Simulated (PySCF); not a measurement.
HSi (SMILES [SiH]), doublet, at a GFN2-xTB geometry.

Here is a job for PySCF.
```python
from pyscf import gto, scf, dft

mol = gto.M(
    atom='''
Si   -0.00000000   -0.00000000   -0.10104690
H     0.00000000    0.00000000    1.41465662
''',
    basis='def2-tzvp',
    spin=1,
    verbose=3,
)

mf = dft.UKS(mol)
mf.xc = 'm06'
mf.kernel()
```

Q: What does this run give for the nuclear repulsion energy, HOMO energy, number of basis functions, Mulliken (on the basis functions themselves) charges in atom order, total energy?

A: 
| Quantity | Value |
|---|---|
| nuclear repulsion energy | 4.8878 Eh |
| HOMO energy | -5.00 eV |
| number of basis functions | 43 |
| Mulliken (on the basis functions themselves) charges in atom order | Si1 0.06, H2 -0.06 |
| total energy | -289.9744 Eh |

These values belong to the state on which the SCF converged, which isn't shown to be the lowest.
